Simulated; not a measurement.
Species: Np36+. Configuration: [Kr] 4d10 4f11. All-electron calculation, Dirac Kohn-Sham, relativistic LDA (MacDonald-Vosko exchange, VWN5 correlation), spin-unpolarised, spherical densities, finite nucleus; open shells fill j = l - 1/2 first; Fermi nuclear charge, rms radius 5.7436 fm. Program: a radial shooting solver on a logarithmic mesh with Libxc functionals.

Normalised radial functions P(r) = r R(r) (large component), r in bohr:

r	4s1/2	4f5/2	4f7/2
0.0008769	0.2832	0.0000	0.0000
0.001257	0.3533	0.0000	0.0000
0.001802	0.4314	0.0000	0.0000
0.002603	0.5119	0.0000	0.0000
0.003731	0.5752	0.0000	0.0000
0.005348	0.5954	0.0001	0.0000
0.007726	0.5272	0.0002	0.0001
0.01107	0.3226	0.0007	0.0006
0.016	-0.0567	0.0027	0.0021
0.02293	-0.5327	0.0090	0.0076
0.03287	-0.8782	0.0289	0.0256
0.0475	-0.6936	0.0890	0.0813
0.06808	0.2105	0.2407	0.2254
0.09758	1.1960	0.5653	0.5397
0.141	0.8737	1.1132	1.0804
0.2021	-0.9466	1.6834	1.6575
0.292	-2.1439	1.8501	1.8478
0.4185	-1.4085	1.3490	1.3673
0.5998	-0.3585	0.5710	0.5884
0.8667	-0.0265	0.1041	0.1094

4s1/2: eigenvalue -2584.8 eV, 3 radial nodes at r = 0.0153, 0.0636, 0.170 bohr, <r> = 0.309 bohr, 90 % of the charge inside 0.442 bohr. 4f5/2: eigenvalue -1539.8 eV, 0 radial nodes, <r> = 0.319 bohr, 90 % of the charge inside 0.484 bohr. 4f7/2: eigenvalue -1525.9 eV, 0 radial nodes, <r> = 0.323 bohr, 90 % of the charge inside 0.490 bohr.

The run behind this took 0.1 s of wall time on one thread (processor not recorded).
